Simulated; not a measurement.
A set of 12 reactions (ligand exchange), with CCSD(T)/CBS values in kJ/mol:

```csv
reaction,ΔE
`CC[SiH2][TeH]` + `N[AsH2]` → `N[AsH][TeH]` + `CC[SiH3]`,1.2
`C/C(F)=[CH]\[ZnH]` + HBr → `[ZnH][Br]` + `C=C(C)F`,-163.0
`C[O][Al]([F])[O][SiH3]` + `[OH][GaH][SH]` → `[SiH3][O][GaH][SH]` + `C[O][Al]([OH])[F]`,4.1
`O[SiH2]O` + `S[SiH](Cl)Cl` → `O[SiH2]S[SiH](Cl)Cl` + H₂O,28.5
`B[C@@H]1C[Si@@H]1F` + `[SiH3][SiH2][SeH]` → `B[Se][SiH2][SiH3]` + `F[SiH]1CC1`,-37.6
`FCS[SiH2]Cl` + H₂S → `S[SiH2]Cl` + `FCS`,-1.1
`C=C[SiH](O)O[SiH2]O` + `CO[SiH](O)O` → `CO[SiH](O)O[SiH2]O` + `C=C[SiH](O)O`,-4.0
`CC[SiH2][SiH3]` + `O[SiH2]S` → `O[SiH2]S[SiH2][SiH3]` + `CC`,-72.1
`BC[SiH2]BO` + `CC(=N)S` → `CC(=N)SBO` + `BC[SiH3]`,-90.6
`CN[SiH2][SiH3]` + `N[SiH2]F` → `F[SiH2]N[SiH2][SiH3]` + CH₃NH₂,-8.7
`[CH3][Al]([CH3])[O]B(O)O` + `FC(F)(F)[TeH]` → `OB(O)[Te]C(F)(F)F` + `[CH3][Al]([CH3])[OH]`,80.3
`C[SiH2][Al]([F])[SiH3]` + `C1[SiH2][AsH]1` → `[SiH3][As]1C[SiH2]1` + `C[SiH2][AlH][F]`,-33.7
```

Calculated with an electronic-structure code (gas phase, PBE0-D4/def2-TZVP geometries, no zero-point term in ΔE). CCSD(T)/CBS is the MP2 limit (def2-TZVPP, def2-QZVPP) plus CCSD(T) − MP2 in def2-TZVPP, frozen cores. This one scheme is used for every species. DFT in def2-TZVPP. def2 core potentials past Kr. For As, Br, Ga, Se, Te outer-core shells are correlated without core-valence functions, which leaves a few kJ/mol of doubt a bond. Scalar relativity is left out up to krypton. One conformer a species, not always the lowest.

Problem. Give the mean, mean absolute and largest difference (level minus CCSD(T)/CBS, kJ/mol) for: PBE-D4, ωB97X-V, ωB97M-V, B2PLYP, PBE, MP2/def2-TZVPP, SCS-MP2/def2-TZVPP, CCSD/def2-TZVPP, HF/def2-QZVPP, MP2/def2-QZVPP, SCS-MP2/def2-QZVPP, HF/CBS(def2), MP2/CBS(def2), CCSD/CBS(def2). (Estimate.)

Solution. The calculation gave: 
```tsv
level	mean	mean absolute	largest
PBE-D4	0.7	5.9	13.9
ωB97X-V	2.2	2.4	5.3
ωB97M-V	1.6	2.1	6.8
B2PLYP	1.6	3.9	13.7
PBE	2.0	5.7	14.5
MP2/def2-TZVPP	-0.7	3.4	11.9
SCS-MP2/def2-TZVPP	0.7	3.0	9.4
CCSD/def2-TZVPP	3.1	3.4	11.3
HF/def2-QZVPP	2.0	11.7	-38.0
MP2/def2-QZVPP	-1.9	3.5	-11.8
SCS-MP2/def2-QZVPP	-0.4	2.3	-6.9
HF/CBS(def2)	2.0	11.8	-38.1
MP2/CBS(def2)	-3.0	3.9	-13.4
CCSD/CBS(def2)	0.8	2.1	-6.4
```

The largest T1 diagnostic in the set is 0.014, for `C/C(F)=[CH]\[ZnH]` (customary mark 0.02).

CCSD(T)/CBS is a level of theory with its own doubt, and the functionals carry their triple-zeta basis error, so these figures describe this set and don't rank the functionals.

Wall-clock times of runs on species here (2 to 15 atoms): PBE-D4/def2-TZVPP single point (48 runs), 0.2 to 5.5 s each on 2 to 4 threads, plus one NVIDIA H100 GPU for 6 of the runs; wB97X-V/def2-TZVPP single point (48 runs), 0.45 to 18 s each on 2 to 4 threads, plus one NVIDIA H100 GPU for 6 of the runs; MP2/def2-QZVPP single point (40 runs), 3.4 to 44 s each on 2 to 4 threads, plus one NVIDIA H100 GPU for 6 of the runs; PBE0-D4/def2-TZVP vibrational analysis (32 runs), 0.8 s to 4.7 min each on 2 to 4 threads, plus one NVIDIA H100 GPU for one of the runs. They ran on various AMD EPYC, Arm Neoverse and Intel Xeon processors (where recorded). Some hosts and some GPUs were shared, so the times are rough. The program was a development build.
